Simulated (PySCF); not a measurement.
**Distorted geometries of Gd(HCOO)3**

Gd(HCOO)3 (singlet in the valence; each metal's 4f electrons, 7 of them, lie in its core potential, out of spins and levels). PySCF 2.14.0, RKS PBE0, Gd lcecp-1-SVP with ECP53, O def2-SVP, C def2-SVP, H def2-SVP; non-relativistic Hamiltonian with scalar-relativistic core potentials where named; density fitting; no spin-orbit coupling. Relaxed geometry:

```xyz
13

Gd    0.0000    0.0000    0.0000
O     2.0826   -0.1811    1.0837
O     2.0826    0.1811   -1.0837
C     2.7001    0.0000    0.0000
H     3.8102    0.0000    0.0000
O    -0.8845    1.8942    1.0837
O    -1.1982    1.7131   -1.0837
C    -1.3500    2.3383    0.0000
H    -1.9051    3.2997    0.0000
O    -1.1982   -1.7131    1.0837
O    -0.8845   -1.8942   -1.0837
C    -1.3500   -2.3383    0.0000
H    -1.9051   -3.2997    0.0000
```

Q: Order these distorted geometries by energy above the relaxed one, lowest first.
A.
```xyz
13

Gd   -0.1150    0.1938    0.0775
O     2.2667   -0.0812    1.1505
O     2.2472    0.0982   -1.2721
C     2.6480    0.0905   -0.0946
H     3.8321    0.1084    0.3367
O    -0.8933    1.6179    1.2591
O    -1.2103    1.7450   -1.0511
C    -0.9507    2.3181    0.0605
H    -2.1348    3.1886   -0.0470
O    -1.3105   -1.6816    1.0269
O    -1.1179   -1.9839   -1.1007
C    -1.5285   -2.3877   -0.0910
H    -1.7330   -3.2262   -0.2546
```
B.
```xyz
13

Gd    0.0288   -0.0102    0.0422
O     2.0682   -0.2029    1.0749
O     2.0276    0.2056   -1.1049
C     2.7199   -0.0209   -0.0495
H     3.8425    0.0375    0.0014
O    -0.8740    1.8901    1.1145
O    -1.2190    1.7344   -1.1114
C    -1.3877    2.3544   -0.0028
H    -1.9054    3.2947   -0.0040
O    -1.1869   -1.7110    1.0933
O    -0.8798   -1.9121   -1.0562
C    -1.3240   -2.3736    0.0054
H    -1.9103   -3.2861   -0.0027
```
C.
```xyz
13

Gd   -0.0299   -0.0124   -0.0354
O     2.0637   -0.2135    1.0581
O     2.0387    0.1575   -1.0799
C     2.7731    0.0337    0.0380
H     3.8005    0.0014    0.0260
O    -0.8668    1.8829    1.0673
O    -1.1984    1.7310   -1.0869
C    -1.3249    2.3604    0.0040
H    -1.8829    3.3319   -0.0159
O    -1.2189   -1.6964    1.0854
O    -0.8906   -1.8807   -1.1039
C    -1.3846   -2.3719    0.0345
H    -1.8791   -3.3239    0.0086
```

A: B (0.35 eV), C (0.65 eV), A (9.30 eV).

Q: Which forces (eV/Å) act in the one that lies 0.65 eV up?

A: 
```
Gd   0.53  0.03 -0.38
O    1.62  0.41  0.47
O    2.88  0.28  2.01
C   -8.01 -0.92 -2.31
H    3.20  0.26 -0.04
O    0.04  0.26  0.59
O   -0.03  0.20  0.05
C   -0.36 -0.11 -0.75
H    0.26 -0.23  0.21
O   -0.50 -0.92 -0.13
O   -1.42 -1.52  2.62
C    2.39  3.28 -2.45
H   -0.62 -1.02  0.11
```
Forces carry noise of the integration grid, about 0.01 to 0.03 eV/Å.

An lcecp potential fixes the number of 4f electrons, so in runs with it no electron can move into or out of that shell.

Run times: 4 timed runs behind this (inputs of 13 atoms) took 16 s to 2.6 min of wall time each, on 4 threads of Intel Xeon at 2.7 GHz. The hosts were shared with other jobs, which can slow a run.
